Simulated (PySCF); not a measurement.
## Distorted geometries of Ac(CN)3

Ac(CN)3 (singlet). PySCF 2.14.0, RKS PBE, Ac Stuttgart RSC 1997 with ECP60, C def2-SVP, N def2-SVP; non-relativistic Hamiltonian with scalar-relativistic core potentials where named; density fitting; no spin-orbit coupling. Relaxed geometry:

```xyz
7

Ac    0.0000    0.0000    0.6189
C     2.4109    0.0000   -0.1696
N     3.5822    0.0000   -0.3205
C    -1.2055    2.0879   -0.1696
N    -1.7911    3.1023   -0.3205
C    -1.2054   -2.0879   -0.1696
N    -1.7911   -3.1023   -0.3205
```

**Question.** Order these distorted geometries by energy above the relaxed one, lowest first.
A.
```xyz
7

Ac    0.0493   -0.1803    0.7897
C     2.3891    0.1477   -0.3912
N     3.6965    0.1200   -0.2921
C    -1.1124    2.1340   -0.1160
N    -1.6788    3.0444   -0.1881
C    -1.3981   -2.1300   -0.3396
N    -1.9456   -3.1358   -0.3143
```
B.
```xyz
7

Ac   -0.0291   -0.0211    0.6077
C     2.4340    0.0124   -0.2119
N     3.5518    0.0273   -0.3075
C    -1.1450    2.0549   -0.1797
N    -1.7711    3.1132   -0.3500
C    -1.2375   -2.1458   -0.1328
N    -1.8032   -3.0408   -0.2774
```
C.
```xyz
7

Ac   -0.0616    0.0389    0.5735
C     2.2353    0.0067   -0.2261
N     3.5657   -0.1045   -0.2832
C    -1.1730    2.2088   -0.2120
N    -1.7200    3.0943   -0.3272
C    -1.1349   -2.0667   -0.0493
N    -1.7114   -3.1775   -0.3271
```

**Answer.** B (1.31 eV), A (1.99 eV), C (2.82 eV).

**Question.** Which forces (eV/Å) act in the one that lies 1.99 eV up?

**Answer.** 
```
Ac   -0.35   0.73  -1.88
C     8.31  -0.47   1.30
N    -9.19   0.21  -0.72
C     9.19 -15.23   1.89
N    -8.65  13.99  -1.22
C     2.85   4.66   0.61
N    -2.16  -3.88   0.01
```
Forces carry noise of the integration grid, about 0.01 to 0.03 eV/Å.

Run times: 4 timed runs behind this (inputs of 7 atoms) took 9.5 s to 2 min of wall time each, on 4 threads of Arm Neoverse V1. The hosts were shared with other jobs.
